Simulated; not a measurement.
Results of a calculation; reference values are marked as such.
The strontium ion Sr+, configuration [Kr] 5s1 (the NIST ground configuration). Level of theory: Dirac Kohn-Sham, PBEsol, spin-unpolarised, spherical densities, finite nucleus; Fermi nuclear charge, rms radius 4.224 fm (a radial shooting solver on a logarithmic mesh with Libxc functionals).

Unscreened Slater integrals over Kohn-Sham orbitals (hartree). Large and small components are both included. Empty in this configuration: 4d3/2.

| integral | value |
|---|---|
| F0(5s1/2,5s1/2) | 0.23141 |
| F0(5s1/2,4p3/2) | 0.28966 |
| G1(5s1/2,4p3/2) | 0.022571 |
| F0(5s1/2,4p1/2) | 0.29034 |
| G1(5s1/2,4p1/2) | 0.021482 |
| F0(5s1/2,4s1/2) | 0.29404 |
| G0(5s1/2,4s1/2) | 0.013233 |
| F0(5s1/2,4d3/2) | 0.26121 |
| G2(5s1/2,4d3/2) | 0.085520 |
| F0(4p3/2,4p3/2) | 0.57397 |
| F2(4p3/2,4p3/2) | 0.30069 |
| F0(4p3/2,4p1/2) | 0.58003 |
| G2(4p3/2,4p1/2) | 0.30351 |
| F0(4p3/2,4s1/2) | 0.61373 |
| G1(4p3/2,4s1/2) | 0.40996 |
| F0(4p3/2,4d3/2) | 0.40645 |
| F2(4p3/2,4d3/2) | 0.17520 |
| G1(4p3/2,4d3/2) | 0.20322 |
| G3(4p3/2,4d3/2) | 0.12141 |
| F0(4p1/2,4p1/2) | 0.58633 |
| F0(4p1/2,4s1/2) | 0.62137 |
| G1(4p1/2,4s1/2) | 0.41916 |
| F0(4p1/2,4d3/2) | 0.40853 |
| G1(4p1/2,4d3/2) | 0.19905 |
| F0(4s1/2,4s1/2) | 0.66416 |
| F0(4s1/2,4d3/2) | 0.41993 |
| G2(4s1/2,4d3/2) | 0.12907 |
| F0(4d3/2,4d3/2) | 0.32897 |
| F2(4d3/2,4d3/2) | 0.15824 |

Time and hardware: the calculation behind this took 0.12 s (wall time) on one thread of Intel Xeon Platinum 8488C. The host was shared with other jobs, which can slow a run.
